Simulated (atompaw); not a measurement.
# Logarithmic derivatives: Sr, PAW (atompaw)

Sr (Z = 38), PAW, made with atompaw 4.2.0.5 (PBE, scalar-relativistic). Core [Ar] 3d10, reference 4s2 4p6 4d0 5s1.5 5p0 (charge +0.5). Waves: 4s (bound): rc 2.20 bohr; 5s (bound): rc 2.40 bohr; 4p (bound): rc 2.20 bohr; 5p (bound, empty): rc 3.00 bohr; 4d (bound, empty): rc 3.00 bohr; 4d channel at 2.25 Ry: rc 3.00 bohr. Local part: bessel scheme, radius 2.75 bohr. Core correction: smooth core density matched at 1.36 bohr. Augmentation charge: sinc compensation charge, radius 2.60 bohr; PAW radius 3.00 bohr; waves and projectors: custom polynom2 7 10 vanderbiltortho.

The phase is arctan(r·u′/u) with u = r·R(r), unwrapped; energies in Ry, scanned from -5 to 5 Ry. A pole is an energy at which the radial function vanishes at the test radius. The pseudo phase is shifted by a multiple of π to meet the all-electron one at the reference energy, and phase errors are pseudo minus all-electron; the curves can meet again beyond the range given. Levels narrower than the energy grid can be missing from the lists of poles.

```
channel  radius (bohr)  reference energy (Ry)  poles, all-electron  poles, pseudo  unbroken range about the reference energy with phases within 0.05 rad  phase error 1 Ry above the reference energy (rad)
      s           3.00                  -0.43          -3.17, 2.11    -3.17, 2.12                                                        the whole range                                             +0.001
      p           3.00                  -0.24          -1.77, 3.13    -1.77, 3.18                                                        the whole range                                             -0.000
      d           3.00                  -0.29                 0.38           0.41                                                        the whole range                                             +0.011
```

Phases in the p channel:

```json
{"E (Ry)": "-5.00", "all-electron": "1.406", "pseudo": "1.406"}
{"E (Ry)": "-4.52", "all-electron": "1.395", "pseudo": "1.395"}
{"E (Ry)": "-4.04", "all-electron": "1.381", "pseudo": "1.381"}
{"E (Ry)": "-3.56", "all-electron": "1.362", "pseudo": "1.361"}
{"E (Ry)": "-3.08", "all-electron": "1.333", "pseudo": "1.332"}
{"E (Ry)": "-2.60", "all-electron": "1.275", "pseudo": "1.275"}
{"E (Ry)": "-2.12", "all-electron": "0.920", "pseudo": "0.920"}
{"E (Ry)": "-1.64", "all-electron": "-1.665", "pseudo": "-1.665"}
{"E (Ry)": "-1.16", "all-electron": "-1.798", "pseudo": "-1.799"}
{"E (Ry)": "-0.68", "all-electron": "-1.894", "pseudo": "-1.894"}
{"E (Ry)": "-0.20", "all-electron": "-2.042", "pseudo": "-2.042"}
{"E (Ry)": "0.28", "all-electron": "-2.409", "pseudo": "-2.410"}
{"E (Ry)": "0.76", "all-electron": "-3.488", "pseudo": "-3.488"}
{"E (Ry)": "1.24", "all-electron": "-4.253", "pseudo": "-4.252"}
{"E (Ry)": "1.72", "all-electron": "-4.494", "pseudo": "-4.493"}
{"E (Ry)": "2.20", "all-electron": "-4.603", "pseudo": "-4.601"}
{"E (Ry)": "2.68", "all-electron": "-4.668", "pseudo": "-4.665"}
{"E (Ry)": "3.16", "all-electron": "-4.715", "pseudo": "-4.711"}
{"E (Ry)": "3.64", "all-electron": "-4.755", "pseudo": "-4.748"}
{"E (Ry)": "4.12", "all-electron": "-4.794", "pseudo": "-4.783"}
{"E (Ry)": "4.60", "all-electron": "-4.840", "pseudo": "-4.820"}
```

Run time: the atompaw run behind this needed 5 s of wall time on one thread (processor not recorded).
